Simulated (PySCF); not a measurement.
# Where the electron goes

C₃H₆OSi.
Structure used (GFN2-xTB), in Å, numbered top down from 1:
```xyz
11
C3H6OSi angstrom
O      2.310    0.390    0.816
C      1.194    0.238    0.395
C      0.146   -0.777    0.820
C     -0.980   -0.388   -0.160
Si     0.045    1.033   -0.950
H      0.509   -1.797    0.695
H     -0.122   -0.650    1.869
H     -1.894   -0.092    0.349
H     -1.244   -1.204   -0.831
H     -0.406    2.395   -0.685
H      0.448    0.856   -2.342
```

Method: TDDFT CAM-B3LYP/def2-SVPD, vertical, gas phase, core orbitals frozen in the response (PySCF 2.14.0, density-fitted response routines).

Kohn–Sham orbitals with the atoms that hold most of them (Löwdin shares over 4%, at most four atoms; ? is withheld):

```
orbital  ε (eV)                              atoms
 LUMO+2    1.14      Si5 38%, C2 10%, C3 9%, C4 8%
 LUMO+1    0.69  Si5 36%, C4 13%, H11 11%, H10 11%
   LUMO       ?                                  ?
   HOMO   -8.09                                  ?
 HOMO-1  -10.20    C4 41%, Si5 24%, C3 10%, H11 4%
 HOMO-2  -11.13    Si5 16%, O1 16%, C4 13%, C3 10%
 HOMO-3  -11.70     C4 28%, C3 21%, O1 17%, C2 13%
```

Which atoms hold the HOMO, and with what shares?

O1 (bonded to C) 46%; C2 (bonded to C, O and Si) 20%; Si5 (bonded to 2 C and 2 H) 14%; C3 (bonded to 2 C and 2 H) 12%. By element: oxygen 46%, carbon 32% or more, silicon 14%.

Which atoms hold the LUMO, and with what shares?

C2 (bonded to C, O and Si) 34%; O1 (bonded to C) 27%; Si5 (bonded to 2 C and 2 H) 13%; C3 (bonded to 2 C and 2 H) 10%. By element: carbon 44% or more, oxygen 27%, silicon 13%.

What is the LUMO energy, and the HOMO–LUMO gap?

ε(LUMO) = -0.31 eV; the gap is 7.78 eV (0.2860 hartree).

How does S1 compare with the orbital gap of 7.78 eV?

S1 is at 3.21 eV (f = 0.0010), 4.57 eV below the gap, made of HOMO→LUMO (96%). Without the coupling terms of the response equations the lowest excitation would equal the gap.

Give energy, strength and leading configuration of S1, S2 and S3, and follow the Löwdin shares of the leading atoms from the occupied to the empty orbital.

- S1 (3.21 eV, f 0.0010), HOMO→LUMO (96%): O1 46% → 27%, C2 20% → 34%
- S2 (5.74 eV, f 0.054), HOMO→LUMO+1 (86%): O1 46% → at most 12%, C2 20% → at most 12%, Si5 14% → 36%, C4 at most 9% → 13%
- S3 (6.27 eV, f 0.0018), HOMO-1→LUMO (98%): C4 41% → at most 11%, Si5 24% → 13%, C2 at most 5% → 34%, O1 at most 5% → 27%

Löwdin shares depend on the basis, the more so with diffuse functions.

The TDDFT CAM-B3LYP/def2-SVPD run behind this (11 atoms in its input) took 31 s of wall time on one thread of Arm Neoverse N1, with a peak memory of 0.68 GiB. The host was shared with other jobs, which can slow a run.
